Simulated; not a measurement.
Results of a calculation; reference values are marked as such.
Correlation energies from several functionals, in hartree. Species: Ra [Rn] 7s2; N4+ [He] 2s1; Be+ [He] 2s1. Level of theory: non-relativistic Kohn-Sham, r2SCAN, spin-polarised, spherical densities, point nucleus; meta-GGA in the generalised Kohn-Sham scheme (a radial shooting solver on a logarithmic mesh with Libxc functionals). Every spin shell is full or empty, so the densities are truly spherical. Functionals are evaluated on that one density, not self-consistently.

\begin{tabular}{lrrr}
functional & Ra & N4+ & Be+ \\ \hline
PW92 & -9.1811 & -0.21462 & -0.17278 \\
VWN5 & -9.2170 & -0.21565 & -0.17362 \\
PZ & -9.1923 & -0.21383 & -0.17200 \\
LYP & -4.7539 & -0.074395 & -0.061422 \\
PW91 & -5.8205 & -0.069681 & -0.062147 \\
AM05 & -8.6609 & -0.18790 & -0.15111 \\
TPSS & -5.4267 & -0.055270 & -0.052196 \\
revTPSS & -5.4745 & -0.057800 & -0.055089 \\
r2SCAN & -5.4825 & -0.055892 & -0.050192 \\
B95 & -6.7565 & -0.077256 & -0.062160 \\
\end{tabular}

Timing: 3 timed runs behind this took 0.13 to 0.43 s of wall time each, on one thread (processor not recorded).
